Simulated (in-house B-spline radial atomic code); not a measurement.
Successive ionisation energies of californium; each step leads to the configuration of the next row (after the last: [Ar] 3d4). NIST's values go from ground level to ground level; the uncertainty of those that are theory runs from under 0.1 % in few-electron ions to several per cent in heavy many-electron ones. Computed with a B-spline radial code for spherical atoms: non-relativistic Hartree-Fock, average of the configuration, point nuclei.

This level leaves out relativity, spin-orbit splitting included, which matters for heavy ions.

```csv
ion,configuration,ionisation energy (eV),tabulated value (eV),computed minus tabulated (eV),highest orbital,largest mean radius (bohr)
Cf63+,[Ar] 3d10 4s2 4p5,4306.3,4407,-101,4p,0.29935
Cf64+,[Ar] 3d10 4s2 4p4,4384.8,4494,-109,4p,0.29845
Cf65+,[Ar] 3d10 4s2 4p3,4463.8,4570,-106,4p,0.29757
Cf66+,[Ar] 3d10 4s2 4p2,4543.1,5100,-557,4p,0.29669
Cf67+,[Ar] 3d10 4s2 4p1,4622.9,5190,-567,4p,0.29582
Cf68+,[Ar] 3d10 4s2,?,?,?,?,?
Cf69+,[Ar] 3d10 4s1,4898.3,5520,-622,4s,0.29388
Cf70+,[Ar] 3d10,?,?,?,?,?
Cf71+,[Ar] 3d9,?,?,?,?,?
Cf72+,[Ar] 3d8,9126.3,9090,36,3d,0.15382
Cf73+,[Ar] 3d7,9311.8,9290,22,3d,0.15325
Cf74+,[Ar] 3d6,9498.7,9480,19,3d,0.15269
Cf75+,[Ar] 3d5,9687.1,9660,27,3d,0.15213
```

(1) Fill in the row of Cf68+.

(2) Fill in the row of Cf70+.

(3) Fill in the row of Cf71+.

(4) Where is the largest jump?

## Answers

(1) ionisation energy (eV): 4815.9; tabulated value (eV): 5430; computed minus tabulated (eV): -614; highest orbital: 4s; largest mean radius (bohr): 0.29495.

(2) ionisation energy (eV): 8759.8; tabulated value (eV): 8730; computed minus tabulated (eV): 30; highest orbital: 3d; largest mean radius (bohr): 0.15496.

(3) ionisation energy (eV): 8942.3; tabulated value (eV): 8900; computed minus tabulated (eV): 42; highest orbital: 3d; largest mean radius (bohr): 0.15439.

(4) From Cf69+ to Cf70+, by a factor of 1.79 (4898.3 to 8759.8 eV); the highest orbital goes from 4s to 3d.

Time and hardware: 14 timed runs behind this took 0.03 to 0.07 s of wall time each (median 0.05 s), on one thread (processor not recorded).
